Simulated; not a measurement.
Species: Lv7+. Configuration: [Rn] 5f13 6d10 (not the ground configuration).

All-electron calculation, scalar-relativistic Kohn-Sham, LDA (Slater exchange, Perdew-Wang correlation), spin-polarised, spherical densities, finite nucleus; open shells are filled with parallel spins first (spin-orbit coupling, left out, can overturn this in heavy ions); Fermi nuclear charge, rms radius 6.12 fm (estimated from 0.836 A^(1/3) + 0.57 fm). Program: a radial shooting solver on a logarithmic mesh with Libxc functionals.

Energy parts (hartree):
| part | energy |
|---|---|
| total | -51604.9620 |
| kinetic | 70625.7443 |
| electron-nucleus | -139248.1234 |
| Hartree | 17720.4647 |
| exchange-correlation | -703.0476 |

Orbitals (lengths in bohr, moments of r in powers of bohr; r(90%) holds 90 % of the orbital's charge):
orbital,occ.,eigenvalue (hartree),<r>,r(90%)
1s up,1,-7788.599,0.009139,0.0176
1s down,1,-7788.599,0.009139,0.0176
2s up,1,-1617.971,0.03844,0.0611
2s down,1,-1617.971,0.03844,0.0611
2p up,3,-1183.572,0.03967,0.0654
2p down,3,-1183.571,0.03967,0.0654
3s up,1,-440.3853,0.1009,0.149
3s down,1,-440.3741,0.1009,0.149
3p up,3,-325.1171,0.1118,0.168
3p down,3,-325.1045,0.1118,0.168
3d up,5,-260.3091,0.1037,0.160
3d down,5,-260.2984,0.1037,0.160
4s up,1,-130.8814,0.2151,0.308
4s down,1,-130.8726,0.2151,0.308
4p up,3,-93.63864,0.2448,0.352
4p down,3,-93.63074,0.2448,0.352
4d up,5,-69.04202,0.2531,0.372
4d down,5,-69.03328,0.2531,0.372
4f up,7,-46.90250,0.2392,0.363
4f down,7,-46.89068,0.2392,0.363
5s up,1,-38.02010,0.4211,0.592
5s down,1,-37.99202,0.4210,0.591
5p up,3,-25.43917,0.4918,0.695
5p down,3,-25.40579,0.4917,0.695
5d up,5,-16.31174,0.5508,0.790
5d down,5,-16.27755,0.5509,0.790
5f up,7,-8.03940,0.6323,0.940
5f down,6,-8.00710,0.6327,0.941
6s up,1,-10.32343,0.8323,1.16
6s down,1,-10.30130,0.8330,1.16
6p up,3,-6.65502,1.026,1.45
6p down,3,-6.64177,1.028,1.45
6d up,5,-3.99001,1.297,1.86
6d down,5,-3.98335,1.299,1.86

The highest occupied level is 6d down at -108.39 eV. The electron density at the nucleus is 5.885e+07 e/bohr^3 (large components only). The spin density at the nucleus is -11.98 e/bohr^3 (1s -0.08, 2s -6.82, 3s -28.95, 4s 20.96, 5s -60.65, 6s 63.56).

The calculation behind this took 0.37 s of wall time on one thread (processor not recorded).
